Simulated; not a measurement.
`CB1CN1`, charge 0, multiplicity 1.

Task: Give a relaxed structure at PBE0-D4/def2-TZVP (the Gaussian-basis code of the program). (Best estimate.)

Result: the program gave:
```xyz
10

C     0.9328   -0.2559    1.2751
B     0.0027    0.0459    0.0747
C    -0.5725   -0.2360   -1.3531
N    -0.9503    0.8483   -0.4381
H     0.7448   -1.2650    1.6539
H     1.9788   -0.2431    0.9540
H     0.8151    0.4506    2.0989
H    -0.0327    0.0527   -2.2556
H    -1.3209   -1.0096   -1.5281
H    -1.5979    1.6121   -0.4816
```
Point group Cs.
This is one stationary point; other conformers may exist.

Wall time of a run on this molecule: PBE0-D4/def2-TZVP vibrational analysis, 2 min. It ran on 2 threads of Arm Neoverse V1. Shared host; development build.
